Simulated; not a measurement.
Correlation energies of C₄H₁₂N₂OW, SMILES `C[N]=[W]([CH3])(=[N]C)[O]C` by basis set

Z-matrix (Å, degrees):
```
W
O 1 1.890
N 1 1.753 2 113.6
N 1 1.753 2 112.7 3 128.5
C 1 2.132 2 110.9 3 -116.0
C 1 3.089 2 17.2 3 122.8
C 3 1.416 1 165.1 2 114.5
C 4 1.418 1 158.7 2 -128.3
H 5 1.094 1 109.9 2 -59.9
H 5 1.094 1 109.6 2 60.0
H 5 1.092 1 111.8 2 179.9
H 6 1.094 1 126.0 2 48.8
H 6 1.095 1 112.9 2 -88.0
H 6 1.095 1 89.3 2 161.7
H 7 1.096 3 112.0 1 13.8
H 7 1.096 3 110.1 1 133.5
H 7 1.096 3 111.3 1 -107.5
H 8 1.096 4 110.2 1 -121.8
H 8 1.096 4 110.9 1 119.4
H 8 1.096 4 112.0 1 -1.6
```

Charge 0, multiplicity 1. Correlated methods include outer-core shells of W, which these sets cover unevenly. W: def2 effective core potential. All single points use the PBE0-D4/def2-TZVP geometry. It is one conformer, not always the lowest. Frozen core, restricted reference, the Gaussian-basis code of the program.

| basis | HF (Eh) | MP2 corr. | CCSD corr. | (T) | CCSD(T) total |
| --- | --- | --- | --- | --- | --- |
| def2-SVP | ? | -1.49549 | -1.50834 | -0.06462 | ? |
| def2-TZVPP | ? | ? | -1.87456 | -0.09703 | ? |
| def2-QZVPP | ? | -2.03425 | – | – | – |

Problem. Fill in the withheld values. (An estimate is asked.)

Solution. The calculation gave: def2-SVP HF (Eh): -408.36468; def2-SVP CCSD(T) total: -409.93764; def2-TZVPP HF (Eh): -408.79181; def2-TZVPP MP2 corr.: -1.88603; def2-TZVPP CCSD(T) total: -410.76340; def2-QZVPP HF (Eh): -408.80910.

Wall-clock times of runs on this molecule (20 atoms): PBE0-D4/def2-SVP single point, 6.5 s on 5 threads; CCSD(T)/def2-SVP single point, 12 s on one NVIDIA H100 GPU, with 5 threads; MP2/def2-QZVPP single point, 15 s on one NVIDIA H100 GPU, with 5 threads; PBE0-D4/def2-TZVP relaxation, 2.4 min on one NVIDIA H100 GPU, with 5 threads. The processor was AMD EPYC 7R13. The hosts and some GPUs were shared, and the program was a development build.
